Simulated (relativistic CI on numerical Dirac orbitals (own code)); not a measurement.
Sensitivity of the levels of At⁶⁸⁺ to α and to the nuclear radius

These numbers are calculated, not measured: Dirac-Coulomb-Breit CI, orbitals from a KLI potential per configuration, derivatives by finite differences, unscaled Slater integrals, QED left out (own radial code, finite nucleus).

Configurations in the expansion (outside the closed core [Ne]): 3s2 3p5, 3s2 3p4 3d, 3s 3p6, 3s 3p5 3d, 3s 3p4 3d2, 3p6 3d, 3p5 3d2, 3p4 3d3. Double excitations out of closed p, d and f shells are left out; levels of such configurations are missing from the list, as are those of other unlisted configurations, and high levels can miss mixing partners.

With x = (α/α₀)² − 1 an excitation energy changes as ω = ω₀ + qx; K = 2q/ω₀ is the relative enhancement. Terms are leading LS components, so labels can repeat. The field-shift factor is F = δν/δ⟨r²⟩ for the transition from the lowest level.

Lowest level 3s2 3p5 2P°_3/2.

| Level | ω₀ (cm⁻¹) | q (cm⁻¹) | F (GHz/fm²) |
| --- | --- | --- | --- |
| 3s2 3p4 3d 4D_3/2 | 2256996 | 195500 | 33.3 |
| 3s2 3p4 3d 4D_5/2 | 2322601 | 204000 | 36.6 |
| 3s2 3p4 3d 4P_1/2 | 2330733 | 207100 | 10.7 |
| 3s2 3p4 3d 2F_7/2 | 2346350 | 178700 | 39.4 |
| 3s2 3p4 3d 2D_3/2 | 2554124 | 208000 | 40.7 |
| 3s2 3p4 3d 2F_7/2 | 3482582 | 1.435e+06 | 93 |
| 3s2 3p4 3d 4F_9/2 | 3502970 | 1.425e+06 | 102 |
| 3s2 3p4 3d 2P_1/2 | 3584816 | 1.472e+06 | -1.98 |
| 3s2 3p4 3d 2D_5/2 | 3791356 | 1.455e+06 | 93.1 |
| 3s2 3p4 3d 2P_3/2 | 3865190 | 1.466e+06 | 95.6 |
| 3s2 3p4 3d 2D_5/2 | 3910685 | 1.469e+06 | 78.7 |
| 3s2 3p5 2P°_1/2 | 5526230 | 7.286e+06 | -2130 |
| 3s 3p6 2S_1/2 | 7460445 | 7.776e+06 | -16800 |
| 3s2 3p4 3d 4D_1/2 | 7675728 | 7.495e+06 | -3220 |
| 3s2 3p4 3d 4F_3/2 | 7771456 | 7.463e+06 | -2070 |
| 3s2 3p4 3d 4F_5/2 | 7840549 | 7.446e+06 | -2060 |
| 3s2 3p4 3d 2G_7/2 | 7852682 | 7.432e+06 | -2060 |
| 3s2 3p4 3d 2D_5/2 | 8167717 | 7.486e+06 | -2100 |
| 3s2 3p4 3d 2P_3/2 | 8202232 | 7.503e+06 | -2100 |
| 3s2 3p4 3d 2P_1/2 | 8297675 | 7.644e+06 | -6860 |
| 3s2 3p4 3d 4D_7/2 | 8932553 | 8.705e+06 | -2020 |
| 3s2 3p4 3d 2P_3/2 | 9020386 | 8.717e+06 | -2030 |
| 3s2 3p4 3d 2G_9/2 | 9058948 | 8.696e+06 | -2020 |

At this charge energies of transitions that change n are usually good to better than 1 %, and those within a shell (Δn = 0) to a few per cent.

(1) Which transition from the lowest level has the largest |K|?

## Answers

(1) 3s2 3p5 2P°_1/2 at 5526230 cm⁻¹, K = 2.64.
